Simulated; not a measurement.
Harmonic frequencies (cm⁻¹) at PBE0-D4/def2-TZVP from the program: 56, 249, 289, 304, 316, 493, 620, 720, 739, 743, 780, 884, 888, 890, 963, 964, 1035, 1086, 1109, 1144, 1145, 1169, 1606, 1626, 2582, 2593, 3525, 3526, 3621, 3621.

Q: Which molecule is it?
A. `[SH+]1[InH2-][SH+][InH2-]1`
B. `[OH+]1[GaH2-][OH+][GaH2-]1`
C. `Cl[B@H-]1[F+][B@H-](Cl)[F+]1`
D. `Cl[B@H-]1[NH2+][B@@H-](Cl)[NH2+]1`

A: D.

Wall-clock times of runs on species here: PBE0-D4/def2-TZVP vibrational analysis (4 runs), 1.8 to 4.2 min each. They ran on 4 threads of various Arm Neoverse and Intel Xeon processors. Shared hosts; development build.
